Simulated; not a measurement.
Al2+, configuration [He] 2p6 3s1 3p2 (not the ground configuration). Method: Dirac Kohn-Sham, PBE, spin-unpolarised, spherical densities, point nucleus; open shells fill j = l - 1/2 first; computed with a radial shooting solver on a logarithmic mesh with Libxc functionals.

Spin-orbit splittings of the eigenvalues, e(l+1/2) - e(l-1/2), with zeta = 2 splitting/(2l+1) and mean radii in bohr:

| shell | occ. | splitting (eV) | zeta (eV) | <r> j=l-1/2 | <r> j=l+1/2 |
|---|---|---|---|---|---|
| 2p | 6 | 0.5124 | 0.3416 | 0.5520 | 0.5538 |
| 3p | 2 | 0.05514 | 0.03676 | 2.068 | 2.072 |

The calculation behind this took 0.06 s (wall time) on one thread (processor not recorded).
